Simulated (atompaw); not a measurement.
**PBEsol PAW (atompaw) dataset for boron (B), scalar-relativistic all-electron reference.**

* Element: B (Z = 5)
* Generator: atompaw 4.2.0.5
* Type: PAW
* Functional: PBEsol
* Relativity: scalar-relativistic
* Frozen core: [He]
* Valence charge: 3
* Reference configuration: 2s2 2p1
* Partial waves: 2s (bound): rc 1.40 bohr; 2s channel at 2.35 Ry: rc 3.00 bohr; 2p (bound): rc 3.00 bohr; 2p channel at 1.45 Ry: rc 3.00 bohr; 3d channel at 0.25 Ry: rc 3.00 bohr
* Local potential: troulliermartins scheme with l = 3 at 0.5 Ry, radius 2.30 bohr
* Core correction: smooth core density matched at 2.95 bohr
* Augmentation charge: sinc compensation charge, radius 2.30 bohr; PAW radius 3.00 bohr; waves and projectors: custom rrkj gramschmidtortho

All-electron outer shells of the reference configuration (PBEsol, scalar-relativistic, ld1.x):

```json
{"shell": "1s", "level (eV)": "-179.55", "outermost node (bohr)": "–", "outermost maximum (bohr)": "0.21"}
{"shell": "2s", "level (eV)": "-9.36", "outermost node (bohr)": "0.46", "outermost maximum (bohr)": "1.52"}
{"shell": "2p", "level (eV)": "-3.56", "outermost node (bohr)": "–", "outermost maximum (bohr)": "1.59"}
```

(1) Does this generation succeed?

Results:

(1) No. atompaw 4.2.0.5 stopped with "atompaw: The overlap operator has at least one negative eigenvalue!": the overlap operator built from these waves and projectors is not positive definite.

Cost: the atompaw run behind this lasted 0.49 s of wall time on one thread (processor not recorded).
